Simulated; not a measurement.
Results of a calculation; reference values are marked as such.
Ionisation ladder of tellurium, from Te XLV to Te LII. Each ion is in the ground configuration listed by NIST, and IE = E(next ion) - E(this ion), with E = 0 for the bare nucleus. Level of theory: Dirac Kohn-Sham, PBE, spin-unpolarised, spherical densities, finite nucleus; open shells fill j = l - 1/2 first; Fermi nuclear charge, rms radius 4.7423 fm (a radial shooting solver on a logarithmic mesh with Libxc functionals).

| species | configuration | E (hartree) | IE, Delta-SCF (eV) | -e(HOMO) (eV) | HOMO | IE, NIST (eV) | kind | error (eV) |
|---|---|---|---|---|---|---|---|---|
| Te XLV | [He] 2s2 2p4 | -4606.41004 | 7486.3 | 7372.6 | 2p3/2 | 7485 | theory | +1.3 |
| Te XLVI | [He] 2s2 2p3 | -4331.29189 | 7714.9 | 7600.4 | 2p3/2 | 7714 | theory | +0.9 |
| Te XLVII | [He] 2s2 2p2 | -4047.77632 | 8260.1 | 8138.9 | 2p1/2 | 8240 | theory | +20.1 |
| Te XLVIII | [He] 2s2 2p1 | -3744.22484 | 8502.7 | 8381.3 | 2p1/2 | 8499 | theory | +3.7 |
| Te XLIX | [He] 2s2 | -3431.75572 | 8851.9 | 8753.7 | 2s1/2 | 8821 | theory | +30.9 |
| Te L | [He] 2s1 | -3106.45340 | 9043.1 | 8949.1 | 2s1/2 | 9040.8 | theory | +2.3 |
| Te LI | [He] | -2774.12391 | 37356 | 36940 | 1s1/2 | 37196.5 | theory | +159.1 |
| Te LII | 1s1 | -1401.33012 | 38132 | 37765 | 1s1/2 | 38177.7 | theory | -45.6 |

Reference values: NIST Atomic Spectra Database (exp. = measured, semi-emp. = semi-empirical, theory = theoretical value adopted there). The ionisation energy per charge of the ion left behind rises most, in proportion, at Te LI ([He]), from 180.86 to 732.46 eV. Spin polarisation and multiplet splitting are left out, so open shells lie too high by an amount that depends on their filling.

Beside tabulated values, note that spin-unpolarised runs miss the spin-polarisation part of the exchange energy of open shells.

Run times: 8 timed runs behind this needed 0.02 to 0.04 s of wall time each (median 0.03 s), on one thread (processor not recorded).
